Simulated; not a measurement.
Species: At4+. Configuration: [Hg] 6p1.

All-electron calculation, Dirac Kohn-Sham, LDA (Slater exchange, Perdew-Wang correlation), spin-unpolarised, spherical densities, finite nucleus; open shells are shared between the two j in proportion to 2j + 1; Fermi nuclear charge, rms radius 5.5391 fm. Program: a radial shooting solver on a logarithmic mesh with Libxc functionals.

Energy parts (eV):
| part | energy |
|---|---|
| total | -623248.95 |
| kinetic | 734559.53 |
| electron-nucleus | -1581664.46 |
| Hartree | 234797.53 |
| exchange-correlation | -10941.54 |

Orbitals (lengths in bohr, moments of r in powers of bohr; <r^-3> diverges for s and p1/2):
| orbital | occ. | eigenvalue (eV) | <1/r> | <r^-3> | small-component weight |
|---|---|---|---|---|---|
| 1s1/2 | 2 | -95641.25 | 107.1 | - | 1.06e-01 |
| 2s1/2 | 2 | -17360.60 | 26.65 | - | 2.46e-02 |
| 2p1/2 | 2 | -16711.21 | 26.63 | - | 2.47e-02 |
| 2p3/2 | 4 | -14114.20 | 20.80 | 26550 | 2.15e-02 |
| 3s1/2 | 2 | -4267.123 | 9.758 | - | 8.33e-03 |
| 3p1/2 | 2 | -3970.007 | 9.676 | - | 8.29e-03 |
| 3p3/2 | 4 | -3384.693 | 8.145 | 6363 | 7.35e-03 |
| 3d3/2 | 4 | -2895.522 | 8.050 | 1123 | 7.24e-03 |
| 3d5/2 | 6 | -2772.318 | 7.718 | 901.2 | 7.00e-03 |
| 4s1/2 | 2 | -1036.560 | 4.162 | - | 2.92e-03 |
| 4p1/2 | 2 | -905.8057 | 4.056 | - | 2.83e-03 |
| 4p3/2 | 4 | -759.3605 | 3.524 | 1600 | 2.46e-03 |
| 4d3/2 | 4 | -546.0164 | 3.335 | 259.2 | 2.26e-03 |
| 4d5/2 | 6 | -518.6949 | 3.218 | 202.9 | 2.17e-03 |
| 4f5/2 | 6 | -240.3500 | 2.906 | 46.58 | 1.81e-03 |
| 4f7/2 | 8 | -233.8474 | 2.862 | 43.98 | 1.78e-03 |
| 5s1/2 | 2 | -228.2010 | 1.775 | - | 8.42e-04 |
| 5p1/2 | 2 | -181.2068 | 1.658 | - | 7.54e-04 |
| 5p3/2 | 4 | -151.0366 | 1.463 | 326.3 | 6.35e-04 |
| 5d3/2 | 4 | -83.8109 | 1.209 | 38.98 | 4.51e-04 |
| 5d5/2 | 6 | -79.7882 | 1.166 | 29.95 | 4.26e-04 |
| 6s1/2 | 2 | -58.2523 | 0.7203 | - | 1.82e-04 |
| 6p1/2 | 0.333333 | -45.9602 | 0.6362 | - | 1.45e-04 |
| 6p3/2 | 0.666667 | -41.2184 | 0.5752 | 51.99 | 1.24e-04 |

The highest occupied level is 6p3/2 at -41.218 eV. The electron density at the nucleus is 3.489e+06 e/bohr^3. For comparison, the ionisation energy in NIST's Atomic Spectra Database is 50.390 eV (semi-empirical). In exact Kohn-Sham theory the highest level is minus the ionisation energy, but local and semilocal functionals leave it too shallow, through self-interaction and a potential that decays too fast; potentials with the right tail come closer.

Beside tabulated values, note that spin-unpolarised runs miss the spin-polarisation part of the exchange energy of open shells.

Timing: the calculation behind this took 0.16 s on one thread (processor not recorded).
